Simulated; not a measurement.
Program: an electronic-structure code. Geometries: PBE0-D4/def2-TZVP. ΔE: electronic, gas phase. CBS: MP2 limit from def2 TZ/QZ plus the TZ coupled-cluster correction, frozen cores. DFT in def2-TZVPP. For Ge outer-core shells are correlated without core-valence functions, which leaves a few kJ/mol of doubt a bond. Scalar relativity is left out up to krypton. Each species was taken in one conformer, which may not be the lowest.

`C[CH2][GeH]` + `N=C1O[SiH]1O` → `CO[SiH]1OC1=N` + `[CH3][GeH]`  (substitution at a C–C bond)

```
             level  ΔE (kcal/mol)
         r2SCAN-D4            9.2
           PBE0-D4            9.8
           ωB97M-V            9.2
            r2SCAN            9.3
SCS-MP2/def2-TZVPP            9.7
   CCSD/def2-TZVPP            9.4
     HF/def2-QZVPP            6.7
    CCSD/CBS(def2)           10.2
```

Q: What does CCSD(T)/CBS give? (An estimate is asked.)

A: the program gave: +10.4 kcal/mol. The listed levels differ from it by -1.2, -0.6, -1.2, -1.1, -0.7, -1.0, -3.7, -0.2 kcal/mol.

Largest T1 diagnostic among the species: 0.016.

In def2-TZVPP, CCSD(T) changes the Hartree–Fock value by +2.8 kcal/mol (the triples alone add +0.2 kcal/mol) and MP2 changes it by +4.1 kcal/mol.

CCSD(T)/CBS has its own doubt, a few kJ/mol and more with outer-core shells, so smaller differences from it don't rank the levels.

Wall-clock times of runs on species here (6 to 11 atoms): PBE0-D4/def2-TZVPP single point (4 runs), 0.75 to 3 s each; CCSD(T)/def2-TZVPP single point (4 runs), 14 s to 3.8 min each. They ran on 2 to 4 threads of various AMD EPYC, Arm Neoverse and Intel Xeon processors. The hosts were shared, so the times are rough. The program was a development build.
